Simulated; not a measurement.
Spin states of TlCl, started from a rough parent molecule geometry. Each multiplicity (1, 3) was relaxed separately, from its own r2SCANh/def2-TZVP with def2 ECPs geometry; that of the singlet:

```xyz
2

Tl    -0.7673    -0.6705    -0.7239
Cl     0.7673     0.6705     0.7239
```

Charge 0. Energies are electronic, without zero-point terms. Runs at multiplicity 5 are not shown (unconverged, doubtful or too high), so this orders the listed states alone. The multiplicity alone is fixed; the spatial state is the one that the search reached.

Q: Give the order of the spin states from frozen-core CCSD(T)/def2-TZVP with def2 ECPs (restricted for the singlet, unrestricted otherwise).

A: Singlet < triplet. The singlet lies lowest; the triplet follows 95.5 kcal/mol above it.

```csv
state,ΔE (kcal/mol),<S²> of the reference,point group,bonding,Hessian
singlet,0.0,0.00,C∞v,same bonds,minimum
triplet,95.5,2.05,C∞v,same bonds,minimum
```

- singlet: Bond lengths (Å): Tl1–Cl2 2.510.
- triplet: Distances (Å): Tl1–Cl2 2.521.

Frozen orbitals beyond the core potentials: 9. Spin–orbit coupling is left out, which matters for heavy atoms.
